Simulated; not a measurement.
Computed with an electronic-structure code on PBE0-D4/def2-TZVP structures; ΔE is electronic, products minus reactants. CCSD(T)/CBS adds triple-zeta CCSD(T) − MP2 to the extrapolated MP2 energy (def2 sets, frozen cores). This one scheme is used for every species. Functionals use def2-TZVPP. Each species was taken in one conformer, which may not be the lowest.

`N[BH][Al]([Cl])[Cl]` + `CCN` → `CCNBN` + `[Cl][AlH][Cl]`  (cleavage of the B–Al bond)

```tsv
level	ΔE (kcal/mol)
PBE-D4	-23.6
ωB97X-V	-26.2
B2PLYP	-26.9
MP2/def2-TZVPP	-27.5
SCS-MP2/def2-TZVPP	-27.2
HF/def2-QZVPP	-29.9
MP2/CBS(def2)	-27.7
CCSD/CBS(def2)	-26.5
```

Question: What does CCSD(T)/CBS give? (Estimate.)

Answer: Computed: -26.0 kcal/mol. The listed levels differ from it by 2.4, -0.2, -0.9, -1.5, -1.2, -3.9, -1.7, -0.5 kcal/mol.

Largest T1 diagnostic among the species: 0.012.

In def2-TZVPP, CCSD(T) changes the Hartree–Fock value by +3.9 kcal/mol (the triples alone add +0.6 kcal/mol) and MP2 changes it by +2.1 kcal/mol. From PBE to PBE0 (25 % exact exchange), in def2-TZVPP and without D4, ΔE moves by −1.4 kcal/mol.

CCSD(T)/CBS has its own doubt, a few kJ/mol and more with outer-core shells, so smaller differences from it don't rank the levels.

Wall times of runs on species here (4 to 14 atoms): PBE-D4/def2-TZVPP single point (4 runs), 0.8 to 3.6 s each; CCSD(T)/def2-TZVPP single point (4 runs), 2.4 s to 3.3 min each. They ran on 2 to 4 threads of Arm Neoverse V2 (where recorded). Some hosts were shared, and the program was a development build.
